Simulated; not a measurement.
Tl V, 77 electrons, occupied as [Xe] 4f14 5d9. Calculated with a radial shooting solver on a logarithmic mesh with Libxc functionals: non-relativistic Kohn-Sham, TPSS, spin-unpolarised, spherical densities, point nucleus; meta-GGA in the generalised Kohn-Sham scheme; relativity is left out, which matters for an element this heavy.

Normalised radial functions P(r) = r R(r), r in bohr:

r	4p	5s	5d
0.002911	0.0204	0.1177	0.0001
0.003852	0.0344	0.1433	0.0003
0.005097	0.0573	0.1692	0.0006
0.006744	0.0936	0.1913	0.0013
0.008923	0.1497	0.2024	0.0028
0.01181	0.2322	0.1923	0.0060
0.01562	0.3455	0.1484	0.0125
0.02067	0.4850	0.0605	0.0254
0.02735	0.6268	-0.0705	0.0494
0.03618	0.7147	-0.2185	0.0907
0.04788	0.6570	-0.3205	0.1545
0.06335	0.3585	-0.2882	0.2376
0.08382	-0.1910	-0.0656	0.3166
0.1109	-0.7955	0.2719	0.3376
0.1467	-1.0340	0.4699	0.2305
0.1942	-0.5263	0.2557	-0.0320
0.2569	0.5952	-0.3070	-0.3522
0.3399	1.5781	-0.6818	-0.5055
0.4497	1.7224	-0.3539	-0.3016
0.595	1.1339	0.4999	0.2097
0.7873	0.4663	1.1515	0.7442
1.042	0.1145	1.1322	0.9974
1.378	0.0153	0.6702	0.8872
1.824	0.0010	0.2472	0.5743
2.413	0.0000	0.0531	0.2654
3.193	0.0000	0.0059	0.0828
4.224	0.0000	0.0003	0.0151

4p: eigenvalue -612.91 eV, 2 radial nodes at r = 0.0768, 0.224 bohr, <r> = 0.437 bohr, 90 % of the charge inside 0.631 bohr. 5s: eigenvalue -148.31 eV, 4 radial nodes at r = 0.0238, 0.0888, 0.223, 0.509 bohr, <r> = 0.971 bohr, 90 % of the charge inside 1.38 bohr. 5d: eigenvalue -60.766 eV, 2 radial nodes at r = 0.189, 0.537 bohr, <r> = 1.28 bohr, 90 % of the charge inside 1.91 bohr.

The calculation behind this took 0.15 s on one thread (processor not recorded).
